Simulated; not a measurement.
Harmonic frequencies (cm⁻¹) at PBE0-D4/def2-TZVP from the program: 37, 89, 175, 211, 251, 297, 353, 430, 461, 504, 699, 727, 799, 819, 831, 878, 902, 924, 937, 957, 1587, 2175, 2220, 2239, 3595, 3688, 3911.

Each molecule was computed in one conformer, which needn't be the lowest.

(1) Which molecule is it?
A. `N=C1N[SiH2]O1`
B. `C[SiH2][O][ZnH]`
C. `N[SiH](F)[SiH2]O`
D. `C[B](C)[AlH2]`

## Answers

(1) C.

Wall-clock times of runs on species here: PBE0-D4/def2-TZVP vibrational analysis (4 runs), 2.3 to 3.7 min each. They ran on 2 to 4 threads of AMD EPYC 7R13 or Arm Neoverse V1 (where recorded), plus one NVIDIA H100 GPU for one of the runs. Some shared hosts and GPUs; development build.
